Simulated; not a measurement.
CH$_{4}$ClFSSn (`FC[S][SnH2][Cl]`). Total charge 0; spin multiplicity 1. Sn: def2 effective core potential. Geometry: relaxed with PBE0-D4/def2-TZVP. It is one conformer, not always the lowest.

```xyz
9

F    -1.704    0.803   -0.958
C    -1.265    0.946    0.336
S    -0.812   -0.629    1.089
Sn    1.115   -1.131   -0.237
Cl    2.451    0.783   -0.136
H    -2.081    1.347    0.941
H    -0.417    1.633    0.335
H     0.762   -1.346   -1.883
H     1.951   -2.406    0.512
```

Question: What is the dipole moment at B3LYP/def2-TZVPP? (Best estimate.)

Answer: the program gave: 1.19 D, with components (-0.27, -1.10, 0.37) D in this frame, pointing from negative to positive charge.

Question: And with PBE, r2SCAN, ωB97M-V? (Estimate.)

Answer: Computed: PBE 1.09 D, r2SCAN 1.13 D, ωB97M-V 1.23 D.

Question: Give the Mulliken charges with B3LYP, ωB97M-V, PBE in def2-TZVPP. (Estimate.)

Answer: The calculation gave: 
| atom | B3LYP | ωB97M-V | PBE |
| --- | --- | --- | --- |
| F1 | -0.23 | -0.21 | -0.18 |
| C2 | 0.04 | -0.03 | 0.02 |
| S3 | -0.30 | -0.25 | -0.29 |
| Sn4 | 0.81 | 0.66 | 0.74 |
| Cl5 | -0.38 | -0.35 | -0.36 |
| H6 | 0.13 | 0.14 | 0.12 |
| H7 | 0.13 | 0.14 | 0.12 |
| H8 | -0.09 | -0.05 | -0.08 |
| H9 | -0.10 | -0.06 | -0.09 |

B3LYP here is the variant with VWN-RPA as its local correlation; programs differ in this.

Wall-clock times of runs on this molecule (9 atoms): PBE0-D4/def2-TZVPP single point, 7 s; wB97M-V/def2-TZVPP single point, 23 s; PBE0-D4/def2-TZVP relaxation, 91 s. They ran on 4 threads of Arm Neoverse N1. The hosts were shared, so the times are rough. The program was a development build.
